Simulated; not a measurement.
Values are calculated unless marked as measured or tabulated.
Species: Co4+. Configuration: [Ar] 3d5 (the NIST ground configuration).

Code: a radial shooting solver on a logarithmic mesh with Libxc functionals. Model: scalar-relativistic Kohn-Sham, BLYP, spin-polarised, spherical densities, finite nucleus; open shells are filled with parallel spins first; Fermi nuclear charge, rms radius 3.7875 fm.

Energy parts (eV):
total: -37808.928
kinetic: 38303.293
electron-nucleus: -89161.766
Hartree: 14633.216
exchange-correlation: -1583.670

Orbitals (lengths in bohr, moments of r in powers of bohr; r(max) is where P^2 peaks; r(90%) holds 90 % of the orbital's charge):
| orbital | occ. | eigenvalue (eV) | r(max) | <r^4> | <r^2> | r(90%) |
|---|---|---|---|---|---|---|
| 1s up | 1 | -7657.043 | 0.03678 | 0.00004638 | 0.004247 | 0.100 |
| 1s down | 1 | -7657.047 | 0.03678 | 0.00004637 | 0.004247 | 0.100 |
| 2s up | 1 | -963.0023 | 0.2132 | 0.01039 | 0.07722 | 0.396 |
| 2s down | 1 | -959.9049 | 0.2130 | 0.01029 | 0.07688 | 0.395 |
| 2p up | 3 | -833.7438 | 0.1721 | 0.007884 | 0.06232 | 0.369 |
| 2p down | 3 | -831.3908 | 0.1718 | 0.007781 | 0.06196 | 0.368 |
| 3s up | 1 | -164.6835 | 0.6636 | 0.6978 | 0.6623 | 1.13 |
| 3s down | 1 | -158.1829 | 0.6652 | 0.7218 | 0.6715 | 1.14 |
| 3p up | 3 | -127.4528 | 0.6701 | 0.9002 | 0.7294 | 1.21 |
| 3p down | 3 | -121.1136 | 0.6727 | 0.9512 | 0.7457 | 1.22 |
| 3d up | 5 | -68.0946 | 0.6353 | 1.843 | 0.9352 | 1.44 |
| 3d down | 0 | -62.0555 | 0.6447 | 2.246 | 1.016 | 1.51 |

The highest occupied level is 3d up at -68.095 eV. Spin moment in Bohr magnetons: 5. Summed over all electrons, <r^2> = 10.97 bohr^2, which gives a Langevin (diamagnetic) susceptibility term of -8.69 x 10^-6 cm^3/mol. The density falls to 0.001 e/bohr^3 at r = 2.47 bohr. For comparison, the ionisation energy in NIST's Atomic Spectra Database is 79.5 eV (semi-empirical). In exact Kohn-Sham theory the highest level is minus the ionisation energy, but local and semilocal functionals leave it too shallow, through self-interaction and a potential that decays too fast; potentials with the right tail come closer.

Run time: the run behind this took 0.19 s of wall time on one thread (processor not recorded).
